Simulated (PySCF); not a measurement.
Isomers of C9H12N2, mass 148.100 u with the commonest isotopes. Computed with PySCF 2.14.0, PBE0-D3(BJ)/def2-SVP geometry optimisation, gas phase. One conformer each, none proved a minimum here; rigid rotors.

Problem. Order these by radius of gyration √(Σ m r²/M), largest first.
A. `[CH3:1][N:2]([CH3:3])[C@H:4]1[CH:5]=[CH:6][C@H:7]([C:8]#[N:9])[CH:10]=[CH:11]1` with C1–N2–C4–C5 158°
B. `[CH2:1]=[N:2][c:3]1[cH:4][cH:5][c:6]([N:7]([CH3:8])[CH3:9])[cH:10][cH:11]1` with C1–N2–C3–C4 151°
C. `[CH:1]#[C:2][c:3]1[cH:4][c:5]([CH2:6][CH2:7][CH3:8])[n:9][n:10]1[CH3:11]` with C4–C5–C6–C7 73°, C5–C6–C7–C8 64°

Solution. B (2.601 Å), C (2.553 Å), A (2.515 Å).

Problem. Order these by rotational constant B, largest first.
A. `[CH2:1]=[N:2][c:3]1[cH:4][cH:5][c:6]([N:7]([CH3:8])[CH3:9])[cH:10][cH:11]1` with C1–N2–C3–C4 151°
B. `[CH:1]#[C:2][c:3]1[cH:4][c:5]([CH2:6][CH2:7][CH3:8])[n:9][n:10]1[CH3:11]` with C4–C5–C6–C7 73°, C5–C6–C7–C8 64°
C. `[CH3:1][N:2]([CH3:3])[C@H:4]1[CH:5]=[CH:6][C@H:7]([C:8]#[N:9])[CH:10]=[CH:11]1` with C1–N2–C4–C5 158°

Solution. B (628.6 MHz), C (608.9 MHz), A (592.7 MHz).

Problem. Order these by rotational constant A, smallest first.
A. `[CH3:1][N:2]([CH3:3])[C@H:4]1[CH:5]=[CH:6][C@H:7]([C:8]#[N:9])[CH:10]=[CH:11]1` with C1–N2–C4–C5 158°
B. `[CH2:1]=[N:2][c:3]1[cH:4][cH:5][c:6]([N:7]([CH3:8])[CH3:9])[cH:10][cH:11]1` with C1–N2–C3–C4 151°
C. `[CH:1]#[C:2][c:3]1[cH:4][c:5]([CH2:6][CH2:7][CH3:8])[n:9][n:10]1[CH3:11]` with C4–C5–C6–C7 73°, C5–C6–C7–C8 64°

Solution. C (2232 MHz), A (2945 MHz), B (3240 MHz).

```tsv
SMILES	point group	Ia (u·Å²)	Ib (u·Å²)	Ic (u·Å²)	κ	μa (D)	μb (D)	μc (D)
CN(C)[C@H]1C=C[C@H](C#N)C=C1	C1	171.59	830.05	872.46	-0.97	3.91	0.12	1.54
C=Nc1ccc(N(C)C)cc1	C1	155.96	852.74	995.55	-0.94	3.05	1.28	0.69
C#Cc1cc(CCC)nn1C	C1	226.46	803.92	900.84	-0.92	1.42	0.03	0.43
```

Timing: 3 timed runs behind this (PBE0-D3(BJ)/def2-SVP geometry optimisation; inputs of 23 atoms) took 2.8 to 10 min of wall time each, on 1 to 2 threads of Intel Xeon Platinum 8259CL (where recorded). Some hosts were shared with other jobs, which can slow a run.
